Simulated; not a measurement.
The gradient vanishes at this geometry of TiF4 (point group Td).

```xyz
5

Ti     0.0000     0.0000    -0.0001
F      1.1582     0.8271    -1.0348
F      0.8531    -1.1138     1.0620
F     -1.1406    -0.8965    -0.9958
F     -0.8707     1.1832     0.9685
```
Charge 0, spin multiplicity 1.

Problem. Is this stationary point a minimum or a saddle point for PBE/def2-TZVP, restricted? Give the evidence from the Hessian.

Solution. Minimum. Modes (cm⁻¹): 186, 186, 212, 212, 212, 685, 776, 776, 776.
